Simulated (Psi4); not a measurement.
Intended: CHO2 (SMILES O=C=[OH+]), charge +1, singlet, at a GFN2-xTB geometry, MN15/def2-SVP (Psi4 1.11).

The Psi4 input:
```
memory 2 GB

molecule mol {
1 1
C    -0.006958    0.009851   -0.110372
O    -0.023412   -0.021476    1.076341
O     0.097713   -0.033874   -1.218766
H    -0.552655    0.383700    1.801634
}

set {
  basis def2-svp
  reference rks
  docc [12, 1]
}

energy('mn15')
print_variables()
```

It wrote (shortened):

```
   => Loading Basis Set <=

    Name: DEF2-SVP
    Role: ORBITAL
    Keyword: BASIS

Traceback (most recent call last):
  File "psi4", line 375, in <module>
  File "<string>", line 26, in <module>
  File "site-packages/psi4/driver/driver.py", line 533, in energy
  File "site-packages/psi4/driver/procrouting/proc.py", line 2760, in run_scf
  File "site-packages/psi4/driver/procrouting/proc.py", line 1939, in scf_helper
  File "site-packages/psi4/driver/procrouting/proc.py", line 1438, in scf_wavefunction_factory

RuntimeError:
Fatal Error: Input DOCC array has the wrong dimensions
The most recent 5 function calls were:

psi::PsiException::PsiException(std::__cxx11::basic_string<char, std::char_traits<char>, std::allocator<char> >, char const*, int)

Printing out the relevant lines from the Psithon --> Python processed input file:
    ""","mol")
    core.IO.set_default_namespace("mol")
    core.set_global_option("BASIS", "def2-svp")
    core.set_global_option("REFERENCE", "rks")
    core.set_global_option("DOCC", [12, 1])
--> energy('mn15')
    print_variables()

!----------------------------------------------------------------------------------!
!                                                                                  !
! Fatal Error: Input DOCC array has the wrong dimensions                           !
! The most recent 5 function calls were:                                           !
! psi::PsiException::PsiException(std::__cxx11::basic_string<char,                 !
!     std::char_traits<char>, std::allocator<char> >, char const*, int)            !
!                                                                                  !
!----------------------------------------------------------------------------------!
```

Problem. Find the mistake and give the fix.

Solution. docc doesn't fit the electrons and irreps. The program stops before any SCF cycle: `Fatal Error: Input DOCC array has the wrong dimensions`. Mend: drop docc.
```diff
   reference rks
-  docc [12, 1]
 }
```
The mended run converges to -188.45362 Eh.
